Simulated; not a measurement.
Mo4+, configuration [Ar] 3d10 4s2 4p5.75 4d2 5p0.25 (fractional occupations, a model configuration).

All-electron calculation, non-relativistic Kohn-Sham, HCTH/407, spin-unpolarised, spherical densities, point nucleus; relativity is left out, which matters for an element this heavy. Program: a radial shooting solver on a logarithmic mesh with Libxc functionals.

Energy parts (eV):
total: -108188.792
kinetic: 108133.966
electron-nucleus: -255674.365
Hartree: 42683.655
exchange-correlation: -3332.047

Orbitals (lengths in bohr, moments of r in powers of bohr; r(90%) holds 90 % of the orbital's charge):
| orbital | occ. | eigenvalue (eV) | r(90%) | <r> | <r^2> |
|---|---|---|---|---|---|
| 1s | 2 | -19371.40 | 0.0646 | 0.03632 | 0.001765 |
| 2s | 2 | -2739.676 | 0.244 | 0.1587 | 0.02961 |
| 2p | 6 | -2529.375 | 0.221 | 0.1360 | 0.02254 |
| 3s | 2 | -508.7000 | 0.649 | 0.4401 | 0.2216 |
| 3p | 6 | -427.5957 | 0.656 | 0.4347 | 0.2197 |
| 3d | 10 | -278.8003 | 0.658 | 0.4127 | 0.2044 |
| 4s | 2 | -110.4446 | 1.60 | 1.107 | 1.381 |
| 4p | 5.75 | -86.5751 | 1.74 | 1.192 | 1.614 |
| 4d | 2 | -48.8296 | 2.24 | 1.477 | 2.534 |
| 4f | 0 | -19.4339 | 4.46 | 2.913 | 9.851 |
| 5s | 0 | -36.8657 | 3.66 | 2.583 | 7.432 |
| 5p | 0.25 | -30.6104 | 4.08 | 2.883 | 9.250 |
| 5d | 0 | -21.1527 | 5.08 | 3.591 | 14.44 |

The highest occupied level is 5p at -30.610 eV. The configuration is held as typed, so some empty levels lie below it. The density falls to 0.001 e/bohr^3 at r = 3.32 bohr.

Time and hardware: the calculation behind this took 0.14 s on one thread (processor not recorded).
